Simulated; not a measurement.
`CB[CH2][SbH2]` → B• + 2 C• + 8 H• + Sb•  (atomization)

Program: an electronic-structure code. Geometries: PBE0-D4/def2-TZVP. ΔE: electronic, gas phase. CCSD(T)/CBS is the MP2 limit (def2-TZVPP, def2-QZVPP) plus CCSD(T) − MP2 in def2-TZVPP, frozen cores. This one scheme is used for every species, atoms too. Open shells (•) are unrestricted, without spin–orbit coupling. Spin–orbit coupling would lower the free atoms: a little for B, C. def2 core potentials past Kr. For Sb outer-core shells are correlated without core-valence functions, so the limit isn't a true one: a few kJ/mol of doubt a bond, and 10 to 20 or more in all where bonds break to atoms. One conformer a species, not always the lowest.

```csv
level,ΔE (kcal/mol)
HF/def2-QZVPP,734.1
MP2/def2-QZVPP,972.0
```

Q: What does CCSD(T)/CBS give? (Best estimate.)

A: the program gave: +981.2 kcal/mol. The listed levels differ from it by -247.1, -9.2 kcal/mol.

Largest T1 diagnostic among the species: 0.014.

From PBE to PBE0 (25 % exact exchange), in def2-TZVPP and without D4, ΔE moves by −9.9 kcal/mol: exact exchange takes away binding that semilocal exchange gives to molecules. In def2-TZVPP, CCSD(T) changes the Hartree–Fock value by +226.2 kcal/mol (the triples alone add +12.1 kcal/mol) and MP2 changes it by +226.0 kcal/mol; breaking electron pairs costs correlation energy, which Hartree–Fock lacks. The D4 term adds +9.9 kcal/mol with B3LYP and +5.2 kcal/mol with PBE0; it sums over pairs of atoms, weighted by their polarisabilities, and B3LYP, whose exchange is more repulsive, gets the larger term.

B3LYP here is the variant with VWN-RPA as its local correlation; programs differ in this.

For atomizations the MP2-based limit and the directly extrapolated one differ by several kJ/mol either way, and by 10 to 25 for some Ge, Se and Sn compounds, so smaller differences from it don't rank the levels.

Wall-clock times of runs on species here (12 atoms): PBE0-D4/def2-TZVPP single point, 2.3 s; MP2/def2-QZVPP single point, 18 s; PBE0-D4/def2-TZVP relaxation, 46 s; CCSD(T)/def2-TZVPP single point, 2 min. They ran on 4 threads of Intel Xeon Platinum 8488C. The hosts were shared, and the program was a development build.
